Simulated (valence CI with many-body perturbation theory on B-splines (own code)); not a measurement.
Results of a calculation; reference values are marked as such.
**Level structure of Fr⁵⁵⁺**

Level of theory: valence CI with perturbative core correlation (CI+MBPT): four valence electrons over a frozen Dirac-Fock core [Ar] 3d10, a basis of 11 s, 11 p, 10 d, 8 f, 5 g, 2 h functions for each j, with the one-electron correlation potential Σ1, the two-electron term Σ2, the three-electron term Σ3, Breit, model QED; selected CI, second order for the rest, scaled by the run's own slope (own B-spline code, finite nucleus).

The last digits are not significant, and no measured levels were compared; by estimate large intervals hold to a few tenths of a per cent, small ones and those within an open d or f shell to about a per cent. Among the levels kept, up to 430 cm⁻¹ of a level comes from second order outside the variational space, and about a tenth of that is noise between levels of different J, which matters for small intervals.

Levels 46 to 90 of 183, with energies above the lowest level, (4s^2 4p1/2^2) J=0. "Leading %" is the weight of the configuration and term that name the level; weights of strongly mixed levels are sums over their largest components and can fall short, so below about 35 % the name and the second component can differ from the true leading terms, or belong to a minority configuration. In the jj column 3d3/2^4 stands for four electrons in 3d with j = 3/2.

```tsv
No.	Configuration	Term	J	E (eV)	Leading %	Second component	g	Leading jj
46	4s4p²4d	³G	3	802.82	43	20 % 4s4p²4d ³F	0.961	4s 4p1/2 4p3/2 4d3/2 (96 %)
47	4s4p²4d	⁵D	4	815.80	47	34 % 4s4p²4d ⁵F	1.389	4s 4p1/2 4p3/2 4d5/2 (99 %)
48	4s4p²4d	³D	1	816.80	46	19 % 4s4p²4d ³P	0.966	4s 4p1/2 4p3/2 4d3/2 (91 %)
49	4s4p²4d	³P	0	821.44	74	12 % 4s4p²4d ¹S		4s 4p1/2 4p3/2 4d3/2 (84 %)
50	4s4p²4d	³F	2	821.81	34	17 % 4s4p²4d ¹D	0.984	4s 4p1/2 4p3/2 4d3/2 (89 %)
51	4s4p³	³P°	2	824.42	50	17 % 4s4p³ ⁵S°	1.448	4s 4p3/2^3 (97 %)
52	4s4p²4d	³G	5	828.74	60	39 % 4s4p²4d ⁵F	1.271	4s 4p1/2 4p3/2 4d5/2 (98 %)
53	4s4p²4d	³P	2	829.77	37	16 % 4s4p²4d ⁵P	1.378	4s 4p1/2 4p3/2 4d5/2 (97 %)
54	4s4p²4f	³F°	2	834.55	43	34 % 4s4p²4f ⁵G°	0.636	4s 4p1/2^2 4f5/2 (98 %)
55	4s4p²4f	³F°	3	835.65	29	15 % 4s4p²4f ⁵G°	1.067	4s 4p1/2^2 4f5/2 (96 %)
56	4s4p²4d	³F	3	836.88	42	15 % 4s4p²4d ⁵P	1.254	4s 4p1/2 4p3/2 4d5/2 (94 %)
57	4s4p²4d	³D	3	842.50	60	12 % 4s4p²4d ³F	1.300	4s 4p1/2 4p3/2 4d5/2 (95 %)
58	4s4p²4d	³P	1	842.91	41	26 % 4s4p²4d ³D	1.168	4s 4p1/2 4p3/2 4d5/2 (88 %)
59	4s4p³	¹P°	1	843.68	37	24 % 4s4p³ ³S°	1.187	4s 4p3/2^3 (98 %)
60	4s4p²4d	¹G	4	845.42	43	34 % 4s4p²4d ³F	1.155	4s 4p1/2 4p3/2 4d5/2 (93 %)
61	4s4p²4d	¹D	2	845.91	35	15 % 4s4p²4d ³F	1.107	4s 4p1/2 4p3/2 4d5/2 (91 %)
62	4s4p²4f	³F°	4	850.53	37	19 % 4s4p²4f ⁵D°	1.259	4s 4p1/2^2 4f7/2 (98 %)
63	4s4p²4d	³D	3	851.66	41	26 % 4s4p²4d ³F	1.234	4s 4p1/2 4p3/2 4d5/2 (96 %)
64	4s4p²4d	³F	4	853.46	52	31 % 4s4p²4d ³G	1.165	4s 4p1/2 4p3/2 4d5/2 (93 %)
65	4s4p²4d	³D	1	854.68	41	26 % 4s4p²4d ¹P	0.896	4s 4p1/2 4p3/2 4d5/2 (95 %)
66	4s4p²4f	³G°	3	854.68	26	21 % 4s4p²4f ¹F°	1.007	4s 4p1/2^2 4f7/2 (96 %)
67	4s4p²4d	³P	1	862.16	30	29 % 4s4p²4d ³S	1.354	4s 4p1/2 4p3/2 4d5/2 (96 %)
68	4s4p²4d	³P	0	863.03	48	42 % 4s4p²4d ¹S		4s 4p1/2 4p3/2 4d5/2 (90 %)
69	4s4p²4d	³D	2	863.71	43	23 % 4s4p²4d ¹D	1.162	4s 4p1/2 4p3/2 4d5/2 (94 %)
70	4s4p²4d	¹F	3	865.33	43	26 % 4s4p²4d ³F	1.061	4s 4p1/2 4p3/2 4d5/2 (93 %)
71	4s4p²4d	³P	2	868.00	41	17 % 4s4p²4d ³F	1.174	4s 4p1/2 4p3/2 4d5/2 (93 %)
72	4s²4d²	³F	2	879.73	64	21 % 4s²4d² ¹D	0.792	4s^2 4d3/2^2 (89 %)
73	4s²4d²	³P	0	890.64	62	28 % 4s²4d² ¹S		4s^2 4d3/2^2 (89 %)
74	4s²4d²	³F	3	919.92	70	11 % 4s²4p4f ³F	1.059	4s^2 4d3/2 4d5/2 (70 %)
75	4s²4d²	¹G	4	921.70	49	19 % 4s²4p4f ³G	1.044	4s^2 4d3/2 4d5/2 (62 %)
76	4s²4d²	³P	2	925.85	35	24 % 4s²4d² ¹D	1.102	4s^2 4d3/2 4d5/2 (76 %)
77	4p³4d	³F°	2	928.17	30	22 % 4p³4d ³D°	1.024	4p1/2^2 4p3/2 4d3/2 (92 %)
78	4s²4d²	³P	1	929.81	92		1.496	4s^2 4d3/2 4d5/2 (92 %)
79	4p³4d	³P°	0	932.54	59	23 % 4p³4d ⁵D°		4p1/2^2 4p3/2 4d3/2 (94 %)
80	4s²4p4f	³F	3	933.17	30	25 % 4s²4p4f ¹F	0.998	4s^2 4p3/2 4f5/2 (71 %)
81	4p³4d	³D°	1	935.69	33	27 % 4p³4d ³P°	1.103	4p1/2^2 4p3/2 4d3/2 (95 %)
82	4s²4p4f	³D	2	936.72	41	37 % 4s²4p4f ³F	0.977	4s^2 4p3/2 4f5/2 (81 %)
83	4p³4d	³F°	3	937.52	27	20 % 4p³4d ³G°	1.090	4p1/2^2 4p3/2 4d3/2 (92 %)
84	4s²4p4f	³D	1	938.47	97		0.500	4s^2 4p3/2 4f5/2 (97 %)
85	4s²4p4f	³F	4	940.53	56	28 % 4s²4p4f ³G	1.156	4s^2 4p3/2 4f7/2 (57 %)
86	4s²4p4f	³D	3	947.84	43	32 % 4s²4p4f ¹F	1.162	4s^2 4p3/2 4f7/2 (95 %)
87	4s²4p4f	³G	5	948.00	98		1.197	4s^2 4p3/2 4f7/2 (98 %)
88	4s²4p4f	¹G	4	950.09	40	39 % 4s²4d² ³F	1.121	4s^2 4p3/2 4f5/2 (34 %)
89	4s²4p4f	¹D	2	956.61	49	29 % 4s²4p4f ³D	1.101	4s^2 4p3/2 4f7/2 (82 %)
90	4p⁴	³P	1	970.99	92	5 % 4s4p²4d ¹P	1.453	4p1/2 4p3/2^3 (92 %)
```

The calculation behind this took 2.5 min (wall time) on one thread of Arm Neoverse V1. The host was shared with other jobs.
